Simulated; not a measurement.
Problem. U76+, 16 electrons, occupied as [Ne] 3s2 3p4. Method: scalar-relativistic Kohn-Sham, LB94 model potential, spin-polarised, spherical densities, finite nucleus; open shells are filled with parallel spins first (spin-orbit coupling, left out, can overturn this in heavy ions); Fermi nuclear charge, rms radius 5.8571 fm; computed with a radial shooting solver on a logarithmic mesh with Libxc functionals. Some entries of the table are withheld. Estimate them.

| orbital | occ. | eigenvalue (hartree) | <1/r> (bohr^-1) |
|---|---|---|---|
| 1s up | 1 | -4528.674 | 122.7 |
| 1s down | 1 | -4528.657 | 122.7 |
| 2s up | 1 | -1047.641 | 29.19 |
| 2s down | 1 | -1047.489 | 29.17 |
| 2p up | 3 | -913.8444 | (1) |
| 2p down | 3 | -913.5910 | (2) |
| 3s up | 1 | (3) | 11.50 |
| 3s down | 1 | (4) | 11.52 |
| 3p up | 3 | -379.5678 | 10.16 |
| 3p down | 1 | -378.9848 | 10.17 |

Solution. 
(1) 2p up <1/r> (bohr^-1): 24.41
(2) 2p down <1/r> (bohr^-1): 24.40
(3) 3s up eigenvalue (hartree): -417.9473
(4) 3s down eigenvalue (hartree): -417.3512

Timing: the calculation behind this needed 0.12 s on one thread (processor not recorded).
